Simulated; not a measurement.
Reactions of CH3ClMgO, SMILES `C[O][Mg][Cl]`.

Program: an electronic-structure code. Geometries: PBE0-D4/def2-TZVP. ΔE: electronic, gas phase. CCSD(T)/CBS adds triple-zeta CCSD(T) − MP2 to the extrapolated MP2 energy (def2 sets, frozen cores). This one scheme is used for every species, atoms too. Functionals use def2-TZVPP. Open shells (•) are unrestricted, without spin–orbit coupling. Spin–orbit coupling would lower the free atoms: a little for C, Cl, O. Bonds to Ge, Mg are less sure, by a few kJ/mol each and by 10 to 20 or more in all where they break to atoms, as the def2 sets lack core-valence functions. Scalar relativity is left out up to krypton. Each species was taken in one conformer, which may not be the lowest.

| reaction | B2PLYP (kJ/mol) | CCSD(T)/CBS(def2) (kJ/mol) |
| --- | --- | --- |
| `C[O][Mg][Cl]` + `[F][GeH2][SH]` → `[F][Mg][Cl]` + `C[O][GeH2][SH]` | -29 | -33 |
| `C[O][Mg][Cl]` + `N[Si]N([SiH3])[SiH3]` → `[SiH3][N]([SiH3])[Mg][Cl]` + `CO[Si]N` | -18 | -17 |
| `C[O][Mg][Cl]` + `CCl` → `[Cl][Mg][Cl]` + `COC` | -66 | -64 |
| `C[O][Mg][Cl]` + HCl → `[Cl][Mg][Cl]` + CH₃OH | -78 | -77 |
| `C[O][Mg][Cl]` + `CO[SiH3]` → `C[O][Mg][O]C` + `[SiH3]Cl` | 79 | 77 |
| `C[O][Mg][Cl]` → C• + Cl• + 3 H• + Mg (atom) + O• | 2370 | 2419 |
| `C[O][Mg][Cl]` + H₂S → `[SH][Mg][Cl]` + CH₃OH | -11 | -12 |
| `C[O][Mg][Cl]` + `FC1([SiH2]S)BC1` → `C[O][Mg][SH]` + `FC1([SiH2]Cl)BC1` | 27 | 27 |
| `C[O][Mg][Cl]` + H₂ → `C[O][MgH]` + HCl | 177 | 181 |
| `C[O][Mg][Cl]` + CH₃OH → `C[O][Mg][O]C` + HCl | 84 | 83 |

Largest T1 diagnostic: 0.013, for `CO[Si]N`.

Wall-clock times of runs on species here (2 to 13 atoms): PBE0-D4/def2-TZVPP single point (22 runs), 0.05 to 5 s each; PBE0-D4/def2-TZVP vibrational analysis (19 runs), 0.15 s to 4.2 min each. They ran on 2 to 4 threads of various AMD EPYC, Arm Neoverse and Intel Xeon processors (where recorded). Some hosts were shared with other jobs. The program was a development build.
